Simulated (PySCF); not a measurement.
C2H5Si, charge +1, multiplicity 1. Atoms are numbered in the order given.

```xyz
8

C      0.2907     1.6854     0.0000
Si    -0.3231     0.0944     0.0000
C      0.2101    -1.6682     0.0000
H      0.2447     2.2773     0.9160
H      0.2447     2.2773    -0.9160
H      0.8336    -1.8145    -0.8909
H     -0.6386    -2.3506     0.0000
H      0.8336    -1.8145     0.8909
```
Charge +1, spin multiplicity 1.

Geometry: TPSSh-D3(BJ)/def2-TZVP. The multiplicity is an assumed one; other spin states were not compared. The isomer is the one that the SMILES or the coordinates give; other isomers of the formula were not compared.

The numbers are results of PBE0/def2-TZVPD run with PySCF, not measurements.

Mulliken values depend strongly on the basis, most of all with diffuse functions as here. ESP charges are fitted to the potential on shells at 1.4 to 2.0 van der Waals radii. Atomic charges (e):

```json
[
 {"atom": "C1", "IAO": "?", "meta-Löwdin": "-0.47", "Mulliken": "-0.36", "ESP fit": "-0.54"},
 {"atom": "Si2", "IAO": "1.12", "meta-Löwdin": "0.98", "Mulliken": "0.60", "ESP fit": "0.74"},
 {"atom": "C3", "IAO": "-0.70", "meta-Löwdin": "-0.55", "Mulliken": "-0.61", "ESP fit": "-0.41"},
 {"atom": "H4", "IAO": "?", "meta-Löwdin": "0.22", "Mulliken": "0.26", "ESP fit": "0.28"},
 {"atom": "H5", "IAO": "?", "meta-Löwdin": "0.22", "Mulliken": "0.26", "ESP fit": "0.28"},
 {"atom": "H6", "IAO": "?", "meta-Löwdin": "0.21", "Mulliken": "0.28", "ESP fit": "0.22"},
 {"atom": "H7", "IAO": "?", "meta-Löwdin": "0.20", "Mulliken": "0.29", "ESP fit": "0.21"},
 {"atom": "H8", "IAO": "?", "meta-Löwdin": "0.21", "Mulliken": "0.28", "ESP fit": "0.22"}
]
```

Task: Fill in the missing entries. (An estimate is asked for; the answer gives what the named calculation found.)

Result: 
- C1, IAO: -0.62
- H4, IAO: 0.25
- H5, IAO: 0.25
- H6, IAO: 0.24
- H7, IAO: 0.23
- H8, IAO: 0.24
